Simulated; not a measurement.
All-electron atom: the samarium ion Sm2+ in [Xe] 4f6 (the NIST ground configuration).

Calculated with a radial shooting solver on a logarithmic mesh with Libxc functionals: scalar-relativistic Kohn-Sham, PBEsol, spin-polarised, spherical densities, finite nucleus; open shells are filled with parallel spins first (spin-orbit coupling, left out, can overturn this in heavy ions); Fermi nuclear charge, rms radius 5.0819 fm.

Energy parts (eV):
| part | energy |
|---|---|
| total | -283609.35 |
| kinetic | 303099.08 |
| electron-nucleus | -689741.50 |
| Hartree | 109333.80 |
| exchange-correlation | -6300.73 |

Orbitals (lengths in bohr, moments of r in powers of bohr; r(90%) holds 90 % of the orbital's charge):
| orbital | occ. | eigenvalue (eV) | <1/r> | r(90%) |
|---|---|---|---|---|
| 1s up | 1 | -46664.89 | 68.78 | 0.0411 |
| 1s down | 1 | -46664.89 | 68.78 | 0.0411 |
| 2s up | 1 | -7636.353 | 15.92 | 0.150 |
| 2s down | 1 | -7636.314 | 15.92 | 0.150 |
| 2p up | 3 | -6814.824 | 14.95 | 0.139 |
| 2p down | 3 | -6814.798 | 14.95 | 0.139 |
| 3s up | 1 | -1683.214 | 5.823 | 0.374 |
| 3s down | 1 | -1681.324 | 5.828 | 0.374 |
| 3p up | 3 | -1426.332 | 5.490 | 0.379 |
| 3p down | 3 | -1424.454 | 5.495 | 0.379 |
| 3d up | 5 | -1077.970 | 5.211 | 0.360 |
| 3d down | 5 | -1076.519 | 5.216 | 0.360 |
| 4s up | 1 | -346.1352 | 2.446 | 0.833 |
| 4s down | 1 | -341.4946 | 2.446 | 0.832 |
| 4p up | 3 | -261.7314 | 2.251 | 0.893 |
| 4p down | 3 | -257.0896 | 2.251 | 0.893 |
| 4d up | 5 | -143.2951 | 1.974 | 1.01 |
| 4d down | 5 | -138.6606 | 1.973 | 1.01 |
| 4f up | 6 | -17.0294 | 1.378 | 1.70 |
| 4f down | 0 | -13.0269 | 1.323 | 1.89 |
| 5s up | 1 | -57.6308 | 0.9455 | 2.02 |
| 5s down | 1 | -54.9081 | 0.9280 | 2.05 |
| 5p up | 3 | -37.2842 | 0.7985 | 2.39 |
| 5p down | 3 | -35.2278 | 0.7785 | 2.45 |

The highest occupied level is 4f up at -17.029 eV. For comparison, the ionisation energy in NIST's Atomic Spectra Database is 23.6 eV (semi-empirical). In exact Kohn-Sham theory the highest level is minus the ionisation energy, but local and semilocal functionals leave it too shallow, through self-interaction and a potential that decays too fast; potentials with the right tail come closer. Summed over all electrons, <r^2> = 40.52 bohr^2, which gives a Langevin (diamagnetic) susceptibility term of -32.1 x 10^-6 cm^3/mol. The spin density at the nucleus is 0.57 e/bohr^3 (1s 0.01, 2s -0.66, 3s -10.80, 4s 0.35, 5s 11.67). Spin moment in Bohr magnetons: 6. The electron density at the nucleus is 5.56e+05 e/bohr^3 (large components only).

The calculation behind this took 0.13 s (wall time) on one thread (processor not recorded).
